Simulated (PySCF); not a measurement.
Isomers of C3H5N. Isolated molecules, 0 K electronic values unless said otherwise. One relaxed conformer stands for each flexible species; it need not be the lowest. Strings in code marks are SMILES. All members: neutral, multiplicity 1. Level: PBE-D3(BJ)/def2-TZVP // PBE0-D4/def2-TZVP (PySCF). Delta-SCF ions had no search for a lower state.  The removal energy is E(N − 1 electrons) − E(N electrons) at the parent's geometry; ε(HOMO) is measured against the vacuum level.

```csv
species,−ε(HOMO) (eV),vertical ionisation energy (Delta-SCF) (eV)
`NC1=CC1` (H–N–C–C torsion 22°),4.71,7.98
`CC#CN`,4.81,8.20
`C=C=CN` (C–C–N–H torsion 143°),4.83,withheld
`C#CNC`,5.00,8.36
`CC=C=N`,5.31,8.66
`C=C=NC`,5.43,8.76
`C#CCN` (C–C–N–H torsion 58°),5.79,9.31
```

### Question
Fit vertical ionisation energy (Delta-SCF) = a + b·x to the 6 complete rows by least squares, with x = −ε(HOMO) in eV. Give a, b and the rms residual, and predict the withheld value.

### Answer
Means of the 6 rows: x̄ = 5.175, ȳ = 8.545 eV. Σ(x − x̄)² = 0.84155 and Σ(x − x̄)(y − ȳ) = 0.96185, so b = 1.143 and a = ȳ − b·x̄ = 2.630 eV. The rms residual is 0.054 eV. At x = 4.83 the line gives 8.15 eV. The run for `C=C=CN` (C–C–N–H torsion 143°) gave 8.08 eV, so the line is off by 0.07 eV, within twice the rms residual.

Codes: PySCF.
